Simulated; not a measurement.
Spin states of [HfCl2(OH)]+ ([OH][Hf+]([Cl])[Cl]). Each multiplicity (1, 3) was relaxed separately from this start (or a copy with other small noise):

```xyz
5

Hf    -0.0300    -0.0578    -0.6331
Cl    -2.0342    -0.9687    -0.0851
Cl    -0.6424     2.0366    -1.2433
O      1.0460    -0.1697     0.7746
H      1.6606    -0.8405     1.1868
```

Charge 1. Energies are electronic, without zero-point terms. Only these multiplicities were tried. The multiplicity alone is fixed; the spatial state is the one that the search reached.

Question: Which multiplicity is lowest with PBE0/def2-TZVP with def2 ECPs (unrestricted), and by how much?

Answer: Singlet < triplet. The singlet lies lowest; the triplet follows 82.7 kcal/mol above it.

| state | ΔE (kcal/mol) | <S²> | point group | bonding | Hessian |
|---|---|---|---|---|---|
| singlet | 0.0 | 0.00 | Cs | same bonds, pyramidal, angles summing to 330° | minimum |
| triplet | 82.7 | 2.01 | Cs | same bonds, T-shaped, trans Cl/O, with a short Cl···Cl contact of 2.71 Å | very flat minimum (lowest mode 17 cm⁻¹; its symmetry is not resolved) |

- singlet: distances Hf1–Cl2 2.271 Å, Hf1–Cl3 2.271 Å, Hf1–O4 1.844 Å; angles at Hf1 110, 110, 110°.
- triplet: distances Hf1–Cl2 2.493 Å, Hf1–Cl3 2.372 Å, Hf1–O4 1.860 Å; angles at Hf1 68, 117, 175°.

Spin–orbit coupling is left out, which matters for heavy atoms.
